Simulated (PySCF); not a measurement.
**Shifts of the heteroatoms**

Structure with atom numbers: `[O:1]=[C:2]([OH:3])[C:4]#[C:5][SiH2:6][N:7]([SiH3:8])[SiH3:9]`; H(Xn) means a hydrogen on atom n.

Level of theory: shielding tensors at PBE0/pcSseg-1 (GIAO), coordinates at the GFN2-xTB level, in PySCF (no relativistic terms, no solvent model, fast rotation and ring inversion assumed for equivalent nuclei, one computed conformer).

Task: Where does $^{29}$Si resonate?

Result: 
```
  atoms                  environment  σ (ppm)  δ (ppm)
Si8/Si9     silicon bonded to N, 3 H    393.9    -43.8
    Si6  silicon bonded to C, N, 2 H    399.7    -48.6
```

Shieldings were converted by a linear fit to measured shifts: $^{29}$Si (scatter 8.9 ppm rms, 25.8 ppm with the 6 outliers that the fit left out vs TMS, solution or neat liquid). A few per cent of atoms miss by over 2 rms, more outside the fitted compound classes.

On a 600 MHz spectrometer $^{29}$Si resonates near 119.2 MHz, so 1 ppm is 119.2 Hz.

Task: Predict the $^{15}$N NMR data.

Result: 
| atoms | environment | σ (ppm) | δ (ppm) |
| --- | --- | --- | --- |
| N7 | nitrogen bonded to 3 Si | 270.5 | -397.4 |

Shieldings were converted by a linear fit to measured shifts: $^{15}$N (scatter 6.3 ppm rms vs CH3NO2, solution or neat liquid). Occasional misses reach two or three times the rms, and more in compound classes unlike the fitted ones.

On a 600 MHz spectrometer $^{15}$N resonates near 60.8 MHz, so 1 ppm is 60.8 Hz.

Task: What are the $^{17}$O shifts?

Result: 
```
atoms           environment  σ (ppm)  δ (ppm)
   O1       carbonyl oxygen   -130.7    385.7
   O3  acid hydroxyl oxygen    117.1    160.0
```

Shieldings were converted by a linear fit to measured shifts: $^{17}$O (scatter 10.7 ppm rms, 12.2 ppm with the 3 outliers that the fit left out vs liquid water, solution or neat liquid). Occasional misses reach two or three times the rms, and more in compound classes unlike the fitted ones.

On a 600 MHz spectrometer $^{17}$O resonates near 81.3 MHz, so 1 ppm is 81.3 Hz.

In solution the two oxygens of a carboxylic acid exchange roles by proton transfer and give one 17O line. Hydrogen bonding in solution shields acid and N–H amide carbonyl oxygens by tens of ppm.

Timing: the PBE0/pcSseg-1 NMR shielding run behind this (18 atoms in its input) took 84 s on one thread of Arm Neoverse N1, with a peak memory of 0.97 GiB. The host was shared, so the time is rough.
